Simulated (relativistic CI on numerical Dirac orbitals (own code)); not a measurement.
## Line list: Electric-dipole lines, Lr⁶⁺

These numbers are calculated, not measured: Dirac-Coulomb-Breit CI, orbitals from a KLI potential per configuration, QED by a radiative potential, unscaled Slater integrals (own radial code, finite nucleus).

CI space (outside the closed core [Xe] 4f14 5d10): 5f¹¹6s²6p⁶, 5f¹³6s²6p⁴, 5f¹²6s²6p⁵, 5f¹¹6s²6p⁵6d, 5f¹⁰6s²6p⁶6d, 5f¹⁰6s²6p⁶7s, 5f¹²6s²6p⁴6d, 5f¹¹6s²6p⁵6f, 5f¹⁰6s²6p⁶7p, 5f¹¹6s6p⁶6d, 5f¹³6p⁶, 5f¹³6s6p⁵, 5f¹²6s6p⁶, 5f¹²6s6p⁵7s, 5f⁹6s²6p⁶7s². Levels of other configurations are missing.

| λ vac (Å) | Lower | Upper | A (s⁻¹) | log gf | S velocity/length |
| --- | --- | --- | --- | --- | --- |
| 385.30 | 5f¹¹6s²6p⁶ ⁴I°15/2 [1] | 5f¹⁰6s²6p⁶6d ⁶H15/2 [226] | 2.17e+08 | -1.11 | 0.33 |
| 387.86 | 5f¹¹6s²6p⁶ ²G°9/2 [2] | 5f¹⁰6s²6p⁶6d ²I11/2 [323] | 3.45e+08 | -1.03 | 0.28 |
| 388.49 | 5f¹¹6s²6p⁶ ²H°11/2 [3] | 5f¹⁰6s²6p⁶6d ⁴H13/2 [341] | 2.67e+08 | -1.07 | 0.33 |
| 388.62 | 5f¹¹6s²6p⁶ ⁴I°15/2 [1] | 5f¹⁰6s²6p⁶6d ⁴H13/2 [211] | 3.23e+08 | -0.99 | 0.25 |
| 389.75 | 5f¹¹6s²6p⁶ ⁴I°13/2 [5] | 5f¹⁰6s²6p⁶6d ⁴K15/2 [392] | 2.22e+08 | -1.09 | 0.35 |
| 390.14 | 5f¹¹6s²6p⁶ ⁴I°15/2 [1] | 5f¹⁰6s²6p⁶6d ⁴L15/2 [203] | 2.72e+08 | -1.00 | 0.33 |
| 390.44 | 5f¹¹6s²6p⁶ ²H°11/2 [3] | 5f¹⁰6s²6p⁶6d ⁴H9/2 [331] | 5.14e+08 | -0.93 | 0.28 |
| 390.51 | 5f¹¹6s²6p⁶ ⁴I°13/2 [5] | 5f¹⁰6s²6p⁶6d ⁴I13/2 [384] | 2.44e+08 | -1.11 | 0.23 |
| 391.47 | 5f¹¹6s²6p⁶ ²H°11/2 [3] | 5f¹⁰6s²6p⁶6d ⁴F9/2 [322] | 3.82e+08 | -1.06 | 0.41 |
| 391.68 | 5f¹¹6s²6p⁶ ⁴I°13/2 [5] | 5f¹¹6s²6p⁵6d ⁶G13/2 [377] | 3.34e+08 | -0.97 | 0.36 |
| 391.91 | 5f¹¹6s²6p⁶ ⁴I°15/2 [1] | 5f¹⁰6s²6p⁶6d ⁴K17/2 [195] | 1.42e+08 | -1.23 | 0.23 |
| 392.58 | 5f¹¹6s²6p⁶ ⁴I°13/2 [5] | 5f¹⁰6s²6p⁶6d ⁴I13/2 [366] | 6.13e+08 | -0.70 | 0.29 |
| 393.23 | 5f¹¹6s²6p⁶ ⁴I°15/2 [1] | 5f¹⁰6s²6p⁶6d ⁴I15/2 [192] | 7.08e+08 | -0.58 | 0.31 |
| 393.30 | 5f¹¹6s²6p⁶ ²G°9/2 [2] | 5f¹⁰6s²6p⁶6d ⁴G11/2 [284] | 3.15e+08 | -1.06 | 0.45 |
| 395.09 | 5f¹¹6s²6p⁶ ⁴I°15/2 [1] | 5f¹¹6s²6p⁵6d ⁶I17/2 [186] | 3.07e+08 | -0.89 | 0.38 |
| 396.00 | 5f¹¹6s²6p⁶ ²H°11/2 [3] | 5f¹⁰6s²6p⁶6d ²I13/2 [290] | 5.61e+08 | -0.73 | 0.38 |
| 396.25 | 5f¹¹6s²6p⁶ ⁴I°15/2 [1] | 5f¹⁰6s²6p⁶6d ⁴H13/2 [183] | 3.16e+08 | -0.98 | 0.34 |
| 406.72 | 5f¹¹6s²6p⁶ ⁴I°15/2 [1] | 5f¹⁰6s²6p⁶6d ⁴I15/2 [155] | 4.58e+08 | -0.74 | 0.38 |
| 429.15 | 5f¹¹6s²6p⁶ ⁴I°15/2 [1] | 5f¹⁰6s²6p⁶6d ⁴I15/2 [121] | 1.60e+08 | -1.15 | 0.54 |
| 443.07 | 5f¹¹6s²6p⁶ ²G°9/2 [2] | 5f¹⁰6s²6p⁶6d ⁴G11/2 [129] | 1.95e+08 | -1.16 | 0.51 |

Terms are leading LS components. Brackets give the number of a level in order of energy, since labels repeat. The list gives strong lines, with weight on those to low levels, among the lowest 400 of 9887 levels, so that lines to higher ones, which can be the strongest, are missing. Levels whose partners in the same complex of configurations lie outside the list can be far off, and so can their lines. Rates are taken at the computed energies, electric ones in the length gauge. A velocity-to-length ratio far from 1 marks an uncertain rate.

At this charge configurations can still be misplaced by up to about 7 % of their energy. Terms inside the open d or f shell come out 10 to 20 % too wide with unscaled integrals. Levels and lines within the n = 5 or 6 shells can be off by up to 10 % or somewhat more, and those that change n by about 2 %, since core polarisation is missing. Levels that differ in their count of f electrons can be misplaced by several ten thousand cm⁻¹, since the correlation energy of f electrons is missing or only estimated; rates across such gaps can be off by orders of magnitude.

LS names give the leading component of a level, which can be under half, so a name can repeat, a term be missing and a line seem to break the LS rules.

Timing: the run behind this took 16 s (wall time) on one thread (processor not recorded).
